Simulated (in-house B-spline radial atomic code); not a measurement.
Radial electron density of Ac⁴¹⁺, [Kr] 4d10 4f2. Computed with an all-electron radial atomic-structure program (B-spline basis): Dirac-Kohn-Sham PBE0, spherical fractional occupations, Fermi nucleus of rms radius 5.66974 fm.

Caution: exact exchange at fractional occupations of open shells leaves self-interaction of up to several eV.

Columns: r (bohr), 4πr²n(r) (electrons per bohr), bar.

```
0.000324    3.771 #
0.000389    4.971 #
0.000467    6.524 ##
 0.00056    8.507 ##
0.000673    11.08 ###
0.000807     14.3 ####
0.000969     18.4 #####
 0.00116    23.43 ######
  0.0014    29.93 ########
 0.00168    37.61 ##########
 0.00201    46.61 ############
 0.00242    57.49 ###############
  0.0029    69.52 ##################
 0.00348    82.75 #####################
 0.00418     96.6 #########################
 0.00502      110 ############################
 0.00603    121.9 ###############################
 0.00723    130.6 ##################################
 0.00868    135.2 ###################################
  0.0104    134.9 ###################################
  0.0125    130.3 #################################
   0.015    123.9 ################################
   0.018    119.5 ###############################
  0.0217    121.4 ###############################
   0.026    131.9 ##################################
  0.0312    148.8 ######################################
  0.0375    165.1 ##########################################
   0.045    171.2 ############################################
   0.054    162.9 ##########################################
  0.0648    146.9 ######################################
  0.0778      138 ###################################
  0.0934    145.6 #####################################
   0.112      159 #########################################
   0.135    154.3 ########################################
   0.162    122.2 ###############################
   0.194    86.07 ######################
   0.233    73.55 ###################
    0.28    81.87 #####################
   0.336    80.61 #####################
   0.403    56.71 ###############
   0.484    26.48 #######
   0.581    7.885 ##
   0.697    1.423 
   0.837   0.1415 
       1 0.007761 
    1.21 0.0001498
```

On this grid the curve has 4 maxima, near 0.00868, 0.045, 0.112, 0.28 bohr.

The 4d5/2 radial function P(r) = rR(r), positive near the nucleus, with its small component Q(r) (sign convention: Q ≈ (P' + κP/r)/2c):

```json
{"r (bohr)": "0.00502", "P": "0.003118", "Q": "-0.0003383"}
{"r (bohr)": "0.00723", "P": "0.008512", "Q": "-0.0009193"}
{"r (bohr)": "0.0104", "P": "0.02252", "Q": "-0.002421"}
{"r (bohr)": "0.015", "P": "0.05768", "Q": "-0.006164"}
{"r (bohr)": "0.0217", "P": "0.1404", "Q": "-0.01492"}
{"r (bohr)": "0.0312", "P": "0.31", "Q": "-0.03282"}
{"r (bohr)": "0.045", "P": "0.6108", "Q": "-0.06485"}
{"r (bohr)": "0.0648", "P": "1.001", "Q": "-0.1086"}
{"r (bohr)": "0.0934", "P": "1.223", "Q": "-0.1437"}
{"r (bohr)": "0.135", "P": "0.7701", "Q": "-0.1298"}
{"r (bohr)": "0.194", "P": "-0.5315", "Q": "-0.04892"}
{"r (bohr)": "0.28", "P": "-1.797", "Q": "0.04473"}
{"r (bohr)": "0.403", "P": "-1.711", "Q": "0.06625"}
{"r (bohr)": "0.581", "P": "-0.691", "Q": "0.02937"}
{"r (bohr)": "0.837", "P": "-0.09881", "Q": "0.004347"}
{"r (bohr)": "1.21", "P": "-0.003203", "Q": "0.0001439"}
```

Timing: the run behind this needed 1.5 s on one thread (processor not recorded).
